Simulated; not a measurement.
Reactions of `BSBS`.

Gas-phase electronic energies from the program, PBE0-D4/def2-TZVP geometries. CCSD(T)/CBS is the MP2 limit (def2-TZVPP, def2-QZVPP) plus CCSD(T) − MP2 in def2-TZVPP, frozen cores. This one scheme is used for every species. Functionals use def2-TZVPP. For Br, Ge outer-core shells are correlated without core-valence functions, which leaves a few kJ/mol of doubt a bond. Scalar relativity is left out up to krypton. Each species was taken in one conformer, which may not be the lowest. Close contacts that the SMILES don't draw, and that count in the energies: Br···B 2.50 Å in `B[SiH](Cl)Br`.

```tsv
reaction	CCSD(T)/CBS(def2) (kJ/mol)
`BSBS` + `CCCO` → `BOCCC` + `SBS`	-73
`BSBS` + `C[SiH](Cl)Br` → `B[SiH](Cl)Br` + `CSBS`	164
`BSBS` + `F[SiH](F)Cl` → `BSB` + `F[Si](F)(S)Cl`	30
`BSBS` + `C/C=N/C` → `BN=CC` + `CSBS`	-47
`BSBS` + `N=C([SiH3])O[SiH3]` → `[SiH3]OBS` + `BSC(=N)[SiH3]`	-52
`BSBS` + `CS[SiH2]O` → `BO[SiH2]SC` + `SBS`	?
`BSBS` + `CC1=CC1F` → `BC1=CC1F` + `CSBS`	71
`BSBS` + `CCO` → `CCOBS` + `BS`	-73
`BSBS` + `[Cl][GeH3]` → `SBCl` + `B[S][GeH3]`	?
`BSBS` + `CB[SiH3]` → `CB([SiH3])BS` + `BS`	?
```

Problem. Fill in the missing values. (Best estimate.)

Solution. The calculation gave: `BSBS` + `CS[SiH2]O` → `BO[SiH2]SC` + `SBS`: -55.1 kJ/mol; `BSBS` + `[Cl][GeH3]` → `SBCl` + `B[S][GeH3]`: +0.7 kJ/mol; `BSBS` + `CB[SiH3]` → `CB([SiH3])BS` + `BS`: +51.5 kJ/mol.

Largest T1 diagnostic: 0.015, for `BSC(=N)[SiH3]`.

Wall times of runs on species here (5 to 14 atoms): PBE0-D4/def2-TZVPP single point (27 runs), 0.55 to 6 s each on 2 to 4 threads; CCSD(T)/def2-QZVPP single point (2 runs), 12 s to 5.5 min each on 2 threads. They ran on various AMD EPYC, Arm Neoverse and Intel Xeon processors (where recorded). Some hosts were shared, so the times are rough. The program was a development build.
